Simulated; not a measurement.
`[CH3][GeH2][CH2]Cl` + H₂ → `[CH3][GeH2][CH3]` + HCl  (hydrogenolysis of a C–Cl bond)

Program: an electronic-structure code. Geometries: PBE0-D4/def2-TZVP. ΔE: electronic, gas phase. CCSD(T)/CBS is the MP2 limit (def2-TZVPP, def2-QZVPP) plus CCSD(T) − MP2 in def2-TZVPP, frozen cores. This one scheme is used for every species. DFT in def2-TZVPP. For Ge outer-core shells are correlated without core-valence functions, which leaves a few kJ/mol of doubt a bond. Scalar relativity is left out up to krypton. Each species was taken in one conformer, which may not be the lowest.

| level | ΔE (kcal/mol) | difference from CCSD(T)/CBS |
| --- | --- | --- |
| PBE-D4 | -20.5 | 1.3 |
| ωB97X-V | -21.8 | 0.0 |
| r2SCAN | -22.0 | -0.2 |
| PBE0 | -23.1 | -1.3 |
| HF/def2-TZVPP | -26.3 | -4.5 |
| MP2/def2-TZVPP | -22.0 | -0.2 |
| SCS-MP2/def2-TZVPP | -22.3 | -0.5 |
| CCSD/def2-TZVPP | -24.0 | -2.2 |
| MP2/def2-QZVPP | -21.3 | 0.5 |
| CCSD/CBS(def2) | -23.0 | -1.2 |
| CCSD(T)/CBS | -21.8 | 0 |

Largest T1 diagnostic among the species: 0.010.

The D4 term adds +2.0 kcal/mol with B3LYP and +1.1 kcal/mol with PBE0; it sums over pairs of atoms, weighted by their polarisabilities, and B3LYP, whose exchange is more repulsive, gets the larger term. In def2-TZVPP, CCSD(T) changes the Hartree–Fock value by +3.4 kcal/mol (the triples alone add +1.2 kcal/mol) and MP2 changes it by +4.3 kcal/mol. From PBE to PBE0 (25 % exact exchange), in def2-TZVPP and without D4, ΔE moves by −1.4 kcal/mol.

B3LYP here is the variant with VWN-RPA as its local correlation; programs differ in this.

CCSD(T)/CBS has its own doubt, a few kJ/mol and more with outer-core shells, so smaller differences from it don't rank the levels.

Wall times of runs on species here (2 to 11 atoms): CCSD(T)/def2-QZVPP single point (3 runs), 0.15 to 27 s each on 2 threads, plus one NVIDIA H100 GPU for one of the runs; PBE-D4/def2-TZVPP single point (4 runs), 0.1 to 3.9 s each on 2 to 4 threads; wB97X-V/def2-TZVPP single point (4 runs), 0.15 to 13 s each on 2 to 4 threads; MP2/def2-QZVPP single point, 38 s on 4 threads. The processor was Arm Neoverse V1 (where recorded). Some hosts and some GPUs were shared, and the program was a development build.
